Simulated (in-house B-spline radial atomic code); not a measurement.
RPA and G0W0 on LC-wPBE: Cm II (Cm+)

Configuration [Rn] 5f7 7s2, highest spin, mean-field start LC-wPBE. Computed with a B-spline radial code for spherical atoms: all electrons, scalar-relativistic (spin-free one-electron X2C), finite nucleus, each spin shell either full or empty, empty states to l = 9 with an (l + 1/2)⁻⁴ tail; G0W0 by contour deformation at full frequency.

Without the two-electron picture change, the correlation of inner shells comes somewhat too large for so heavy an element.

Command:
```bash
python run_gw.py task.json out
```
Settings (radii: box in bohr, nucleus in fm):
```
Z                        96
electrons                95
configuration            [Rn] 5f7 7s2
hamiltonian              x2c
method                   lc_wpbe
lmax                     9
rms_radius               5.81532
spin_polarised           True
box_radius               23.78
intervals                69
```

Time taken, with all properties: 13 s on 1 thread of Intel(R) Xeon(R) Platinum 8488C (shared host).

Energies (hartree):

```
                                     term         value
                         mean-field total  -31236.47245
Hartree-Fock functional on these orbitals  -31227.40233
                      direct second order       -9.8625
                    second-order exchange        2.4309
                         SOSEX correction        2.2881
```

Question: What is the RPA correlation energy, and what remains with SOSEX?

Answer: RPA gives -8.6833 hartree (-2.49 eV per electron); RPA + SOSEX gives -6.3952, and the second-order doubles -7.4317 hartree (no singles). SOSEX takes back 26 % of the RPA value.

Quasi-particle levels (eV):

```tsv
level	occupied	mean field	Σx - vxc	Σc	QP weight	G0W0
7s down	yes	-12.708	1.04	?	?	?
7s up	yes	-13.155	1.03	-1.45	0.952	-13.579
5f up	yes	-20.854	-3.04	1.01	0.894	-22.890
6p down	yes	-36.81	-0.77	-0.62	0.896	-38.20
5f down	no	-6.241	7.74	-6.73	0.898	-5.229
```

G0W0 = mean field + (Σx - vxc) + Σc, with Σc (partial-wave tail included) taken at the quasi-particle energy. Only the outer levels were computed.

Question: Where does G0W0 put 7s down?

Answer: At -13.124 eV, with Σc = -1.45 eV and a quasi-particle weight of 0.953.
